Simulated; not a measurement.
All-electron atom: the thorium ion Th2+ in [Rn] 5f1 6d1 (the NIST ground configuration). All-electron calculation, Dirac Kohn-Sham, PBE, spin-unpolarised, spherical densities, finite nucleus; open shells are shared between the two j in proportion to 2j + 1; Fermi nuclear charge, rms radius 5.7848 fm. Program: a radial shooting solver on a logarithmic mesh with Libxc functionals.

Unscreened Slater integrals over Kohn-Sham orbitals (hartree). Large and small components are both included.

\begin{tabular}{lr}
integral & value \\ \hline
F0(5f7/2,5f7/2) & 0.54556 \\
F2(5f7/2,5f7/2) & 0.26268 \\
F4(5f7/2,5f7/2) & 0.16795 \\
F6(5f7/2,5f7/2) & 0.12196 \\
F0(5f7/2,6d5/2) & 0.36799 \\
F2(5f7/2,6d5/2) & 0.13956 \\
F4(5f7/2,6d5/2) & 0.079724 \\
G1(5f7/2,6d5/2) & 0.10620 \\
G3(5f7/2,6d5/2) & 0.074621 \\
G5(5f7/2,6d5/2) & 0.054881 \\
F0(5f7/2,5f5/2) & 0.55313 \\
F2(5f7/2,5f5/2) & 0.26660 \\
F4(5f7/2,5f5/2) & 0.17056 \\
G2(5f7/2,5f5/2) & 0.26637 \\
G4(5f7/2,5f5/2) & 0.17045 \\
G6(5f7/2,5f5/2) & 0.12382 \\
F0(5f7/2,6d3/2) & 0.37880 \\
F2(5f7/2,6d3/2) & 0.14773 \\
G3(5f7/2,6d3/2) & 0.081499 \\
G5(5f7/2,6d3/2) & 0.059733 \\
F0(6d5/2,6d5/2) & 0.30906 \\
F2(6d5/2,6d5/2) & 0.16515 \\
F4(6d5/2,6d5/2) & 0.11035 \\
F0(6d5/2,5f5/2) & 0.37007 \\
F2(6d5/2,5f5/2) & 0.13743 \\
F4(6d5/2,5f5/2) & 0.077747 \\
G1(6d5/2,5f5/2) & 0.10050 \\
G3(6d5/2,5f5/2) & 0.071390 \\
G5(6d5/2,5f5/2) & 0.052701 \\
F0(6d5/2,6d3/2) & 0.31455 \\
F2(6d5/2,6d3/2) & 0.16784 \\
G2(6d5/2,6d3/2) & 0.16755 \\
G4(6d5/2,6d3/2) & 0.11198 \\
F0(5f5/2,5f5/2) & 0.56099 \\
F2(5f5/2,5f5/2) & 0.27085 \\
F4(5f5/2,5f5/2) & 0.17344 \\
F0(5f5/2,6d3/2) & 0.38108 \\
F2(5f5/2,6d3/2) & 0.14570 \\
G1(5f5/2,6d3/2) & 0.11146 \\
G3(5f5/2,6d3/2) & 0.078231 \\
F0(6d3/2,6d3/2) & 0.32042 \\
F2(6d3/2,6d3/2) & 0.17115 \\
\end{tabular}

Time and hardware: the run behind this took 0.29 s (wall time) on one thread (processor not recorded).
